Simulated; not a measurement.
Results of a calculation; reference values are marked as such.
All-electron atom: Ra in [Rn] 7s2 (the NIST ground configuration). Code: a radial shooting solver on a logarithmic mesh with Libxc functionals. Model: Dirac Kohn-Sham, Slater X-alpha with alpha = 1.029, spin-unpolarised, spherical densities, point nucleus.

Spin-orbit splittings of the eigenvalues, e(l+1/2) - e(l-1/2), with zeta = 2 splitting/(2l+1) and mean radii in bohr:

| shell | occ. | splitting (eV) | zeta (eV) | <r> j=l-1/2 | <r> j=l+1/2 |
|---|---|---|---|---|---|
| 2p | 6 | 3110 | 2074 | 0.04901 | 0.05870 |
| 3p | 6 | 710.8 | 473.9 | 0.1472 | 0.1647 |
| 3d | 10 | 148.2 | 59.26 | 0.1422 | 0.1475 |
| 4p | 6 | 182.2 | 121.5 | 0.3402 | 0.3755 |
| 4d | 10 | 34.15 | 13.66 | 0.3738 | 0.3846 |
| 4f | 14 | 8.644 | 2.470 | 0.3783 | 0.3838 |
| 5p | 6 | 40.80 | 27.20 | 0.7564 | 0.8359 |
| 5d | 10 | 5.936 | 2.374 | 0.9545 | 0.9840 |
| 6p | 6 | 6.335 | 4.223 | 1.839 | 2.078 |

Time and hardware: the calculation behind this took 0.14 s of wall time on one thread (processor not recorded).
